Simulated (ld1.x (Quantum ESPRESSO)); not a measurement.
## Transferability test, TM potential for Ge (Z = 32)

- Element: Ge
- Generator: ld1.x (Quantum ESPRESSO) 7.5
- Type: norm-conserving Troullier–Martins (Kleinman–Bylander form)
- Functional: PBE
- Relativity: scalar-relativistic
- Frozen core: [Ne]
- Valence charge: 22
- Reference configuration: 3s2 3p6 3d10 4s1.5 4p2.5
- Partial waves: 3p (bound): rc 1.00 bohr; 3d (bound): rc 0.90 bohr; 3s (bound): rc 1.00 bohr
- Local potential: the s channel
- Core correction: full core density, not smoothed (it rises at the typed radius of 0.90 bohr, so ld1.x skipped the fit)

Occupied shells without a wave of their own: 4p, 4s. They enter only through the test configuration that unscreens the potential, and ld1.x also counts them in the model core charge.

Energies are relative to the spin-unpolarised reference configuration 3s2 3p6 3d10 4s1.5 4p2.5; without spin polarisation the order of configurations can differ from experiment.

ld1.x takes every shell without a wave as core, so the model core holds the 4p, 4s electrons as well and exchange and correlation see them twice. This cancels in the reference configuration, but the file is broken for other ones, and its errors say nothing about a proper core correction.

```tsv
valence configuration	charge	ΔE all-electron (eV)	error AE − PS (meV)
3s2 3p6 3d10 4s2 4p2	0	-3.953	+811
3s2 3p6 3d10 4s2 4p1	+1	3.491	+208
3s2 3p6 3d10 4s2 4p0	+2	18.930	-1055
3s2 3p6 3d10 4s1 4p3	0	4.020	-855
3s2 3p6 3d10 4s0 4p4	0	12.243	-2691
3s2 3p6 3d10 4s1 4p0	+3	53.721	-5052
3s2 3p6 3d10 4s2 4p2.3	-0.3	-4.836	+884
```

Levels in the configuration 3s2 3p6 3d10 4s1 4p0:

```
level  all-electron (eV)  pseudo (eV)
   3s           -202.499     -204.431
   3p           -149.615     -151.512
   3d            -63.095      -64.978
   4s            -40.455      -45.090
```

These tests converged, but a pseudo level misses the all-electron one widely, so the file describes the atom poorly there or has found another state: 3s2 3p6 3d10 4s2 4p1: 4s by 2.6 eV; 3s2 3p6 3d10 4s2 4p0: 4s by 3.4 eV; 3s2 3p6 3d10 4s1 4p3: 4s by 2.1 eV; 3s2 3p6 3d10 4s0 4p4: empty 4s by 2.4 eV; 3s2 3p6 3d10 4s1 4p0: 4s by 4.6 eV.

The potential misses its own reference levels by up to 2.0 eV, so it is not fit for use.

Timing: the run behind this took 1.9 s on one thread (processor not recorded).
